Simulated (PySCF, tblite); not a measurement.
Isomers of C6H11S (doublet state), one GFN2-xTB conformer each. Single-point energies are computed at B3LYP/pcH-1 (PySCF, gas phase, no added dispersion term), electronic only. GFN2-xTB treats the open shell by occupation alone, and not every SCF solution was tested for stability.

```csv
SMILES,GFN2-xTB relative energy (kJ/mol)
C=C[C@H](C)[C](C)S,0.0
C=C(C)C[CH]SC,7.2
[H]/[C]=C(\C)CCSC,100.1
[CH2]SCCC(=C)C,21.1
```

Conformers: `[CH2:1]=[CH:2][C@H:3]([CH3:4])[C:5]([CH3:6])[SH:7]` (doublet state) with C1–C2–C3–C4 11°, C2–C3–C5–C6 66°, C3–C5–S7–H 169°; `[CH2:1]=[C:2]([CH3:3])[CH2:4][CH:5][S:6][CH3:7]` (doublet state) with C1–C2–C4–C5 -94°, C2–C4–C5–S6 -88°, C4–C5–S6–C7 -175°; `[H]/[C:1]=[C:2](\[CH3:3])[CH2:4][CH2:5][S:6][CH3:7]` (doublet state) with C1–C2–C4–C5 93°, C2–C4–C5–S6 -179°, C4–C5–S6–C7 74°; `[CH2:1][S:2][CH2:3][CH2:4][C:5](=[CH2:6])[CH3:7]` (doublet state) with H–C1–S2–C3 -173° and 35°, C1–S2–C3–C4 70°, S2–C3–C4–C5 180°, C3–C4–C5–C6 -111°.

Task: What does B3LYP/pcH-1 give for the same structures?

Result: 
```tsv
SMILES	B3LYP/pcH-1 E (Eh)	B3LYP/pcH-1 (kJ/mol)	GFN2-xTB (kJ/mol)	point group
C=C(C)C[CH]SC	-633.40965	0.0	7.2	C1
C=C[C@H](C)[C](C)S	-633.40921	1.2	0.0	C1
[CH2]SCCC(=C)C	-633.40741	5.9	21.1	C1
[H]/[C]=C(\C)CCSC	-633.37914	80.1	100.1	C1
```

GFN2-xTB puts C=C[C@H](C)[C](C)S lowest instead; measured from each level's own lowest isomer, the values differ by up to 20.0 kJ/mol ([H]/[C]=C(\C)CCSC: 100.1 against 80.1). Neighbours under 21 kJ/mol apart (C=C(C)C[CH]SC and C=C[C@H](C)[C](C)S; C=C[C@H](C)[C](C)S and [CH2]SCCC(=C)C) can change places with a better method, another conformer or zero-point energy.

Task: What happens when harmonic zero-point energies from GFN2-xTB frequencies are added?

Result: 
| SMILES | ZPE (kJ/mol) | electronic (kJ/mol) | with ZPE (kJ/mol) |
| --- | --- | --- | --- |
| C=C(C)C[CH]SC | 391.6 | 0.0 | 3.0 |
| C=C[C@H](C)[C](C)S | 387.4 | 1.2 | 0.0 |
| [CH2]SCCC(=C)C | 391.6 | 5.9 | 8.9 |
| [H]/[C]=C(\C)CCSC | 390.8 | 80.1 | 82.3 |

The zero-point energies span 4.2 kJ/mol. C=C[C@H](C)[C](C)S becomes the lowest.

Wall time of the runs with 18 atoms in the input: PySCF (4 runs), 75 s to 3.3 min each. They ran on one thread of Arm Neoverse V2 or Intel Xeon at 2.5 GHz. The times give a sense of scale. The hosts were shared with other jobs.
